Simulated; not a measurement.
Input (CCSD(T)/6-31G*):

Input:
```yaml
crystal:
  periodic: [false, false, false]
  atoms:
    - {symbol: B, position_ang: [-0.80708184, 0.23355661, -0.04263948]}
    - {symbol: N, position_ang: [0.70790059, -0.11185525, 0.01263700]}
    - {symbol: H, position_ang: [-1.54209566, -0.74848484, -0.37384746]}
    - {symbol: H, position_ang: [-1.13051212, 1.32525768, -0.32548686]}
    - {symbol: H, position_ang: [-1.51449509, -0.44506862, 0.76568210]}
    - {symbol: H, position_ang: [0.92283706, -1.07938073, 0.26504867]}
    - {symbol: H, position_ang: [1.19131778, 0.49176416, 0.68657754]}
    - {symbol: H, position_ang: [1.15305309, 0.07111606, -0.89323561]}
basis:
  gaussian:
    orbitals: 6-31G*
total_charge: 1
magnetization: {spin_polarized: true, initial_magnetization: 1}
correlation: {method: ccsd_t, electrons: outside_noble_gas}
```

End of the output:

```
mean field -2239.43366354 eV, -82.2976691923 hartree, gradient 1.4e-6 eV, S^2 0.754124; 0 other end points of the search recorded, 0 dependent functions left out
2 core orbitals not correlated
reference -2239.43366354 eV, -82.2976691923 hartree; 7, 6 occupied and 33, 34 virtual orbitals, 471 factors
second order -6.73755262 eV of doubles, -0.00000000 eV of singles
coupled cluster: 0.10 GiB planned
cycle   1  -7.30563528 eV  change   -5.7e-1 eV  update   5.6e-2
cycle   2  -7.55706238 eV  change   -2.5e-1 eV  update   2.0e-2
cycle   3  -7.58125424 eV  change   -2.4e-2 eV  update   5.8e-3
cycle   4  -7.58097326 eV  change    2.8e-4 eV  update   2.0e-3
cycle   5  -7.58083502 eV  change    1.4e-4 eV  update   6.6e-4
cycle   6  -7.58071393 eV  change    1.2e-4 eV  update   1.9e-4
cycle   7  -7.58070503 eV  change    8.9e-6 eV  update   5.2e-5
cycle   8  -7.58070556 eV  change   -5.3e-7 eV  update   1.5e-5
perturbative correction -0.14617890 eV, -0.0053719756 hartree
Total energy: -2247.16054800 eV, -82.5816269589 hartree
```
